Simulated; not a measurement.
Results of a calculation; reference values are marked as such.
Species: Lr41+. Configuration: [Kr] 4d10 4f14 5s2. Code: a radial shooting solver on a logarithmic mesh with Libxc functionals. Model: Dirac Kohn-Sham, PBE, spin-unpolarised, spherical densities, point nucleus.

Unscreened Slater integrals over Kohn-Sham orbitals (hartree). Large and small components are both included. Empty in this configuration: 5p1/2.

F0(5s1/2,5s1/2): 1.8217
F0(5s1/2,4f7/2): 2.1720
G3(5s1/2,4f7/2): 0.25451
F0(5s1/2,4f5/2): 2.1798
G3(5s1/2,4f5/2): 0.24821
F0(5s1/2,4d5/2): 2.1469
G2(5s1/2,4d5/2): 0.28224
F0(5s1/2,5p1/2): 1.8112
G1(5s1/2,5p1/2): 1.2399
F0(4f7/2,4f7/2): 3.2280
F2(4f7/2,4f7/2): 1.7069
F4(4f7/2,4f7/2): 1.1130
F6(4f7/2,4f7/2): 0.81396
F0(4f7/2,4f5/2): 3.2548
F2(4f7/2,4f5/2): 1.7169
F4(4f7/2,4f5/2): 1.1186
G2(4f7/2,4f5/2): 1.6936
G4(4f7/2,4f5/2): 1.1041
G6(4f7/2,4f5/2): 0.80737
F0(4f7/2,4d5/2): 3.0881
F2(4f7/2,4d5/2): 1.5352
F4(4f7/2,4d5/2): 0.99526
G1(4f7/2,4d5/2): 1.5938
G3(4f7/2,4d5/2): 1.0905
G5(4f7/2,4d5/2): 0.79822
F0(4f7/2,5p1/2): 2.1552
G4(4f7/2,5p1/2): 0.23771
F0(4f5/2,4f5/2): 3.2826
F2(4f5/2,4f5/2): 1.7282
F4(4f5/2,4f5/2): 1.1251
F0(4f5/2,4d5/2): 3.1109
F2(4f5/2,4d5/2): 1.5353
F4(4f5/2,4d5/2): 0.99163
G1(4f5/2,4d5/2): 1.5711
G3(4f5/2,4d5/2): 1.0757
G5(4f5/2,4d5/2): 0.78758
F0(4f5/2,5p1/2): 2.1631
G2(4f5/2,5p1/2): 0.25145
F0(4d5/2,4d5/2): 3.0138
F2(4d5/2,4d5/2): 1.5334
F4(4d5/2,4d5/2): 1.0395
F0(4d5/2,5p1/2): 2.1309
G3(4d5/2,5p1/2): 0.26212
F0(5p1/2,5p1/2): 1.8013

Timing: the calculation behind this took 0.13 s (wall time) on one thread (processor not recorded).
